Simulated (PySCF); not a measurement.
H₄GeMgS (SMILES [SH][Mg][GeH3]), singlet, at a GFN2-xTB geometry (such geometries of metal compounds can be far from the true shape).

Here is a job for PySCF.
```python
from pyscf import gto, scf, dft, solvent

mol = gto.Mole()
mol.atom = '''
    Mg    0.73437602    0.76358865   -0.22909566
    S     0.44593291    1.10957467   -2.50113933
    H     1.54039418    1.78045809   -2.82599397
    Ge   -0.46315349   -0.77697988    1.27360256
    H    -0.66304540   -2.14311878    0.62296507
    H    -0.07770838   -1.24655600    2.66656476
    H    -1.92616779   -0.44368549    1.54855943
'''
mol.basis = '6-31g'
mol.verbose = 4
mol.build()

mf = dft.RKS(mol)
mf.xc = 'm062x'
mf = mf.PCM()
mf.with_solvent.method = 'IEF-PCM'
mf.with_solvent.eps = 78.3553
mf.with_solvent.r_probe = 0.5
mf.kernel()
```

### Question
What nuclear repulsion energy does PySCF with M062X/6-31G, IEF-PCM(water) give?

### Answer
245.7816 Eh

### Question
Estimate the HOMO-LUMO gap that M062X/6-31G, IEF-PCM(water) returns for this input.

### Answer
6.92 eV

### Question
What is the computed total energy (M062X/6-31G, IEF-PCM(water))?

### Answer
-2677.2428 Eh

### Question
Roughly what does it cost on one core?

### Answer
about 22 core-seconds (a rough figure).
